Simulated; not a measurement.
Rg I, 111 electrons, occupied as [Hg] 5f14 6p4 6d10 7s1 7d2 (a chosen configuration; the ground configuration is not known). Calculated with a radial shooting solver on a logarithmic mesh with Libxc functionals: scalar-relativistic Kohn-Sham, LDA (Slater exchange, Perdew-Zunger correlation), spin-unpolarised, spherical densities, finite nucleus; Fermi nuclear charge, rms radius 6.05 fm (estimated from 0.836 A^(1/3) + 0.57 fm).

Radial electron density D(r) = 4 pi r^2 rho(r):

r (bohr),D(r) (e/bohr)
0.001509,93.61
0.001785,107.3
0.002129,122.1
0.002518,136.2
0.003003,150.0
0.003552,161.3
0.004236,169.9
0.005051,174.2
0.005975,173.7
0.007124,168.5
0.008428,160.4
0.01005,151.4
0.01189,146.3
0.01418,148.8
0.01677,161.2
0.02,183.9
0.02365,208.8
0.02821,228.1
0.03337,231.0
0.03979,216.1
0.04744,193.7
0.05612,183.4
0.06692,195.8
0.07917,220.0
0.0944,230.4
0.1117,209.3
0.1332,171.9
0.1575,156.4
0.1878,170.0
0.2222,178.8
0.2649,151.4
0.3159,103.1
0.3737,74.89
0.4457,72.53
0.5272,73.75
0.6286,62.48
0.7436,45.37
0.8867,31.01
1.049,22.68
1.251,16.94
1.48,12.40
1.764,8.207
2.087,4.936
2.489,2.498
2.968,1.089
3.511,0.4952
4.186,0.3224
4.952,0.3215
5.905,0.3332
6.985,0.2997
8.329,0.2189
9.853,0.1293
11.75,0.05670
13.9,0.01914
16.57,0.004317
19.61,0.0007222

D(r) has 6 maxima, at r = 0.00538, 0.0315, 0.0914, 0.215, 0.498, 5.72 bohr, and minima at 0.0125, 0.0561, 0.156, 0.411, 4.50 bohr, inside which lie 1.78, 10.53, 30.22, 62.73, 109.30 electrons.

Time and hardware: the calculation behind this took 0.2 s (wall time) on one thread (processor not recorded).
